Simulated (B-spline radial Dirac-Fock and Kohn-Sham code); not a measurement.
**Scattering functions of Am²²⁺**

System: americium as Am²²⁺, configuration [Xe] 4f14 5d5.

Input of the calculation (task.json; shells as n, l, electrons):

```json
{"items": [{
  "Z": 95,
  "q": 22,
  "cfg": [[1, 0, 2], [2, 0, 2], [2, 1, 6], [3, 0, 2], [3, 1, 6], [3, 2, 10], [4, 0, 2], [4, 1, 6], [4, 2, 10], [4, 3, 14], [5, 0, 2], [5, 1, 6], [5, 2, 5]],
  "A": 243,
  "rrms": 5.9048,
  "do": ["scatter"],
  "s": [0.0, 0.07, 0.08, 0.1, 0.12, 0.15, 0.18, 0.22, 0.27, 0.33, 0.4, 0.49, 0.59, 0.72, 0.87, 1.06, 1.29, 1.57, 1.91, 2.32, 2.82, 3.43, 4.17],
  "pz": [0, 0.1, 0.14, 0.21, 0.3, 0.43, 0.61, 0.88, 1.3, 1.8, 2.6, 3.7, 5.4, 7.7, 11.0, 16.0, 23.0, 33.0, 47.0, 68.0, 97.0],
  "hv_scatter": [1000, 5000, 17479.3, 20000, 30000, 100000, 200000, 500000]
}]}
```

Run with: `python xray_run.py task.json out`

Level of theory: Dirac-Fock densities; a radial B-spline solver. f₀ is the Fourier transform of the spherical electron density, S the Waller-Hartree incoherent function, and s = sin θ/λ. The electron scattering factor follows from the Mott-Bethe formula f_e = 0.023934 Å⁻¹·(Z − f₀)/s².

```
s (Å⁻¹)      f₀       S  f_e (Å)
      0  73.000   0.000        –
   0.07  72.595   0.337  109.437
   0.08  72.472   0.439   84.248
    0.1  72.178   0.681   54.622
   0.12  71.823   0.971   38.523
   0.15  71.177   1.490   25.341
   0.18  70.405   2.101   18.169
   0.22  69.193   3.035   12.762
   0.27  67.420   4.354    9.055
   0.33  64.986   6.082    6.596
    0.4  61.846   8.194    4.959
   0.49  57.564  10.925    3.732
   0.59  52.795  13.879    2.902
   0.72  47.001  17.544    2.216
   0.87  41.221  21.500    1.701
   1.06  35.301  25.963    1.272
   1.29  29.689  30.451    0.939
   1.57  24.346  34.946    0.686
   1.91  19.571  39.659    0.495
   2.32  15.940  44.651    0.352
   2.82  13.424  49.767    0.246
   3.43  11.234  54.444    0.170
   4.17   8.837  58.311    0.119
```

f₀ starts at the number of electrons, 73, and has fallen to half at s ≈ 1.02 Å⁻¹. The sum of ⟨r²⟩ over the electrons is 11.28 bohr². For an ion f_e diverges as s goes to zero, because of the net charge.
